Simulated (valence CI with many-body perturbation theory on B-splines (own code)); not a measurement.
# Cm⁶⁵⁺: electric-dipole lines

Method: relativistic CI+MBPT: three valence electrons over a frozen Dirac-Fock core [Ar] 3d10, a basis of 11 s, 11 p, 9 d, 7 f, 5 g, 2 h, 1 i functions for each j, with the one-electron correlation potential Σ1 (screened to all orders), the two-electron term Σ2, the three-electron term Σ3, Breit, model QED; selected single and double excitations, second order for the rest (own B-spline code, finite nucleus).

No measured spectrum was set against this ion. As an estimate, large intervals hold to a few tenths of a per cent, small ones and those within an open d or f shell to about a per cent.

Lines 151 to 200 of 281 in falling wavelength, among levels below 108.58 Ry, chosen from the strongest by gf and those to the six lowest levels. Wavelengths and rates use the calculated energies. Electric multipoles are in the length gauge, E1 and E2 with the static RPA response of the core. Weak lines are less certain than strong ones. Lines between different terms over intervals too small for the method are left out, as are lines whose strength nearly cancels. The highest levels of a list are the least certain.

Levels are named by their leading jj configuration (3d3/2^4 stands for four electrons in 3d with j = 3/2), which in mixed levels can hold well under half, so a name can repeat and another be missing. Letters in brackets count levels of one name in rising energy.

```tsv
λ vac (Å)	Upper	Lower	A (s⁻¹)	log gf	Branch %
22.06	(4s 4p3/2 4d3/2) J=3/2 [b]	(4s^2 4d3/2) J=3/2	4.24e+12	0.09	33.7
22.04	(4p1/2 4p3/2 4d5/2) J=5/2 [b]	(4s 4p1/2 4d5/2) J=3/2	1.47e+12	-0.19	25.4
22.03	(4p1/2 4p3/2 4d3/2) J=5/2 [b]	(4s 4p1/2 4d3/2) J=3/2 [b]	4.37e+12	0.28	37.9
22.02	(4p1/2 4p3/2^2) J=1/2	(4s 4p1/2 4p3/2) J=1/2	1.57e+12	-0.64	22.4
21.95	(4p1/2 4p3/2 4d3/2) J=3/2 [b]	(4s 4p1/2 4d3/2) J=1/2	1.54e+12	-0.35	12.6
21.95	(4p1/2 4p3/2 4d5/2) J=7/2 [b]	(4s 4p1/2 4d5/2) J=5/2 [b]	1.21e+12	-0.16	27.1
21.92	(4p1/2 4p3/2^2) J=1/2	(4s 4p1/2 4p3/2) J=3/2 [b]	5.09e+12	-0.13	72.6
21.92	(4p1/2 4p3/2 4d3/2) J=7/2	(4s 4p1/2 4d3/2) J=5/2	4.54e+12	0.42	96.3
21.87	(4p1/2^2 4p3/2) J=3/2	(4s 4p1/2^2) J=1/2	2.52e+12	-0.14	92.0
21.85	(4p1/2 4p3/2 4d3/2) J=1/2 [b]	(4s 4p1/2 4d3/2) J=1/2	2.62e+12	-0.43	24.2
21.84	(4p1/2 4p3/2 4d3/2) J=5/2 [a]	(4s 4p1/2 4d3/2) J=3/2 [a]	1.82e+12	-0.11	51.8
21.83	(4s 4p1/2 4p3/2) J=3/2 [b]	(4s^2 4p1/2) J=1/2	3.74e+12	0.03	98.6
21.83	(4p1/2 4p3/2 4d5/2) J=3/2 [a]	(4s 4p1/2 4d5/2) J=5/2 [a]	1.20e+12	-0.46	25.5
21.81	(4p1/2 4p3/2 4d5/2) J=1/2	(4s 4p1/2 4d5/2) J=3/2	2.65e+12	-0.42	63.5
21.80	(4p1/2 4p3/2^2) J=3/2	(4s 4p1/2 4p3/2) J=5/2	5.79e+11	-0.78	6.6
21.77	(4s 4p3/2 4d3/2) J=5/2 [b]	(4s^2 4d3/2) J=3/2	9.25e+12	0.60	63.2
21.76	(4s 4p3/2^2) J=1/2	(4s^2 4p3/2) J=3/2	4.71e+12	-0.18	99.7
21.74	(4p1/2 4p3/2 4d5/2) J=3/2 [b]	(4s 4p1/2 4d5/2) J=5/2 [b]	3.12e+12	-0.05	63.6
21.74	(4s 4p1/2 4p3/2) J=1/2	(4s^2 4p1/2) J=1/2	6.58e+12	-0.03	99.1
21.73	(4p1/2 4p3/2^2) J=5/2	(4s 4p1/2 4p3/2) J=5/2	2.69e+12	0.06	44.7
21.72	(4s 4p3/2 4d3/2) J=1/2 [b]	(4s^2 4d3/2) J=3/2	7.22e+12	0.01	49.4
21.71	(4p1/2 4p3/2 4d3/2) J=3/2 [a]	(4s 4p1/2 4d3/2) J=3/2 [a]	3.11e+12	-0.06	63.9
21.69	(4p1/2 4p3/2 4d3/2) J=1/2 [a]	(4s 4p1/2 4d3/2) J=3/2 [a]	4.65e+12	-0.18	95.7
21.66	(4s 4p3/2 4d5/2) J=3/2 [b]	(4s^2 4d5/2) J=5/2	5.76e+12	0.21	83.3
21.62	(4p1/2 4p3/2 4d5/2) J=7/2 [b]	(4s 4p1/2 4d5/2) J=7/2	1.59e+12	-0.05	35.6
21.59	(4s 4p3/2^2) J=3/2	(4s^2 4p3/2) J=3/2	9.74e+12	0.43	100.0
21.48	(4s 4p3/2 4d5/2) J=5/2 [b]	(4s^2 4d5/2) J=5/2	5.30e+12	0.34	72.5
21.32	(4p1/2 4p3/2^2) J=3/2	(4s 4p1/2 4p3/2) J=3/2 [a]	4.15e+12	0.05	47.0
21.26	(4p1/2 4p3/2 4d5/2) J=5/2 [b]	(4s 4p1/2 4d5/2) J=5/2 [a]	2.16e+12	-0.06	37.3
21.25	(4p1/2 4p3/2^2) J=5/2	(4s 4p1/2 4p3/2) J=3/2 [a]	1.14e+10	-2.34	0.2
21.18	(4p1/2 4p3/2 4d3/2) J=5/2 [b]	(4s 4p1/2 4d3/2) J=5/2	3.23e+11	-0.88	2.8
21.06	(4p1/2 4p3/2 4d5/2) J=3/2 [b]	(4s 4p1/2 4d5/2) J=5/2 [a]	4.41e+11	-0.93	9.0
20.83	(4p1/2 4p3/2^2) J=1/2	(4s 4p1/2 4p3/2) J=3/2 [a]	2.59e+11	-1.47	3.7
20.75	(4p1/2 4p3/2 4d3/2) J=5/2 [b]	(4s 4p1/2 4d3/2) J=3/2 [a]	4.90e+11	-0.72	4.2
20.33	(4s 4p1/2 4d3/2) J=3/2 [a]	(4s 4p1/2^2) J=1/2	2.30e+11	-1.24	76.8
20.21	(4s 4p3/2 4d3/2) J=3/2 [a]	(4s 4p1/2 4p3/2) J=3/2 [b]	2.10e+10	-2.29	0.3
20.20	(4s 4p3/2 4d3/2) J=1/2 [a]	(4s 4p1/2 4p3/2) J=3/2 [b]	2.55e+11	-1.51	4.1
20.19	(4p1/2 4p3/2 4d3/2) J=3/2 [a]	(4p1/2^2 4p3/2) J=3/2	4.83e+11	-0.93	9.9
20.18	(4s 4p3/2 4d3/2) J=5/2 [a]	(4s 4p1/2 4p3/2) J=3/2 [b]	1.94e+11	-1.15	2.4
20.05	(4s 4d3/2^2) J=3/2	(4s 4p1/2 4d3/2) J=3/2 [b]	3.81e+11	-1.04	2.8
19.93	(4s 4d3/2^2) J=3/2	(4s 4p1/2 4d3/2) J=1/2	6.01e+12	0.16	44.7
19.81	(4p1/2 4p3/2 4d5/2) J=5/2 [a]	(4s 4p1/2 4d3/2) J=3/2 [b]	2.77e+12	-0.01	37.2
19.71	(4s 4d3/2^2) J=5/2	(4s 4p1/2 4d3/2) J=3/2 [b]	5.67e+12	0.30	46.5
19.67	(4s 4p3/2 4d3/2) J=3/2 [a]	(4s 4p1/2 4p3/2) J=5/2	1.12e+12	-0.59	16.1
19.65	(4s 4p3/2 4d3/2) J=5/2 [a]	(4s 4p1/2 4p3/2) J=5/2	4.79e+12	0.22	59.5
19.53	(4s 4p3/2 4d3/2) J=3/2 [b]	(4s 4p1/2 4p3/2) J=1/2	3.91e+12	-0.05	31.0
19.47	(4s 4p3/2 4d3/2) J=7/2	(4s 4p1/2 4p3/2) J=5/2	6.24e+12	0.45	98.7
19.45	(4s 4d3/2^2) J=1/2	(4s 4p1/2 4d3/2) J=3/2 [b]	8.79e+12	0.00	61.0
19.45	(4s 4p3/2 4d3/2) J=3/2 [b]	(4s 4p1/2 4p3/2) J=3/2 [b]	4.31e+12	-0.01	34.2
19.41	(4p1/2 4p3/2 4d3/2) J=3/2 [b]	(4p1/2^2 4p3/2) J=3/2	9.35e+12	0.32	76.7
```

How does gf follow from A for the line at 21.76 Å?

gf = 1.4992 × (2J+1)_upper × A / σ², with σ = 4595793 cm⁻¹ and 2J+1 = 2: gf = 0.668.

The run behind this took 1.9 min (wall time) on one thread of AMD EPYC 7B13 (Zen 3). The host was shared with other jobs, which can slow a run.
